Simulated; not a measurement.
## Which method gave which barrier?

Saddle point of CH$_{6}$OSSn, singlet (CH₆OSSn ([CH3][O][SnH2][SH]) → CH₄OSn ([CH2][O][SnH2]) + H₂S; bonds formed: S2–H5; bonds broken: Sn1–S2, C4–H5; bonds weakened to dative contacts: Sn1–O3), PBE0-D4/def2-TZVP structure:

Sn1  (0.039, -1.261, 1.168)
S2  (0.924, 1.842, 0.873)
O3  (-0.159, -0.866, -0.825)
C4  (-0.424, 0.330, -1.262)
H5  (0.321, 1.177, -0.407)
H6  (0.076, -3.005, 1.096)
H7  (-1.530, -0.877, 1.817)
H8  (2.151, 1.304, 0.801)
H9  (0.003, 0.590, -2.234)
H10  (-1.403, 0.765, -1.028)
(Å)

Basis: def2-TZVPP, with def2-QZVPP for the basis limit; cores frozen in the correlated methods. Filled d shells of the heavier atoms are correlated. Core potentials replace the inner electrons of the atoms past krypton. The def2 sets are not built for correlating such inner shells, so the correlated values are less sure here. B3LYP uses VWN-RPA correlation. Extrapolation: Hartree–Fock as exp(−7.88 √X), correlation as X^−2.97. Four methods, as single points on the PBE0-D4 structures, gave these electronic barriers from the start structure: 247.7, 286.6, 320.2, 463.4 kJ/mol.

**Question.** The methods were, in alphabetical order, B3LYP-D4, HF, MP2, PBE-D4. Which gave which? (A judgement: the text doesn't fix the answer.)

**Answer.** Computed: PBE-D4 247.7; B3LYP-D4 286.6; MP2 320.2; HF 463.4 kJ/mol. For comparison, CCSD(T) at an estimated basis limit (MP2 extrapolated from triple and quadruple zeta, plus CCSD(T) − MP2 in triple zeta) gives 328.5 kJ/mol.

T1 diagnostic: at most 0.024. The restricted Hartree–Fock reference is unstable towards an unrestricted one at one or more of these structures. A large double-excitation amplitude points to some diradical character; no triplet was computed.

Labels in which every atom is bracketed show which atoms are joined, not bond orders.

For scale, one of the runs: CCSD(T)/def2-TZVPP, 238 basis functions, launched by `dft run in.yaml --threads 8 --pin off --events-out ev --progress --plain --max-ram 19148MiB`. The run took 30 s on 8 CPU threads of an AMD EPYC 9R45 (shared host), with 4.9 GiB of host memory at its peak.
